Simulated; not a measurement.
Mc I, 115 electrons, occupied as [Rn] 5f14 6d10 7s2 7p3 (a chosen configuration; the ground configuration is not known).

Method: scalar-relativistic Kohn-Sham, r2SCAN, spin-polarised, spherical densities, finite nucleus; open shells are filled with parallel spins first (spin-orbit coupling, left out, can overturn this in heavy ions); meta-GGA in the generalised Kohn-Sham scheme; Fermi nuclear charge, rms radius 6.1 fm (estimated from 0.836 A^(1/3) + 0.57 fm); computed with a radial shooting solver on a logarithmic mesh with Libxc functionals.

Energy parts (hartree):
total: -50433.2695
kinetic: 68448.9726
electron-nucleus: -135919.9503
Hartree: 17755.3807
exchange-correlation: -717.6725

Orbitals (lengths in bohr, moments of r in powers of bohr; <r^-3> diverges for s and p1/2):
orbital,occ.,eigenvalue (hartree),<r^-3>
1s up,1,-7609.175,-
1s down,1,-7609.174,-
2s up,1,-1572.313,-
2s down,1,-1572.313,-
2p up,3,-1156.862,132500
2p down,3,-1156.862,132500
3s up,1,-425.1769,-
3s down,1,-425.1765,-
3p up,3,-314.5845,35360
3p down,3,-314.5841,35360
3d up,5,-251.1068,2962
3d down,5,-251.1064,2962
4s up,1,-123.6696,-
4s down,1,-123.6688,-
4p up,3,-87.88609,10410
4p down,3,-87.88541,10410
4d up,5,-63.67034,826.1
4d down,5,-63.66960,826.1
4f up,7,-41.73787,193.3
4f down,7,-41.73715,193.3
5s up,1,-33.14231,-
5s down,1,-33.14019,-
5p up,3,-21.23985,2999
5p down,3,-21.23832,2999
5d up,5,-12.30547,213.8
5d down,5,-12.30370,213.8
5f up,7,-4.16576,38.18
5f down,7,-4.16319,38.19
6s up,1,-6.55998,-
6s down,1,-6.55480,-
6p up,3,-3.21591,644.1
6p down,3,-3.21467,642.6
6d up,5,-0.81733,29.43
6d down,5,-0.80688,30.16
7s up,1,-0.71569,-
7s down,1,-0.66065,-
7p up,3,-0.18879,54.53

The highest occupied level is 7p up at -5.137 eV. Summed over all electrons, <r^2> = 93.91 bohr^2, which gives a Langevin (diamagnetic) susceptibility term of -74.4 x 10^-6 cm^3/mol. The density falls to 0.001 e/bohr^3 at r = 4.87 bohr. The electron density at the nucleus is 5.382e+07 e/bohr^3 (large components only). Spin moment in Bohr magnetons: 3.

Time and hardware: the run behind this took 0.46 s on one thread (processor not recorded).
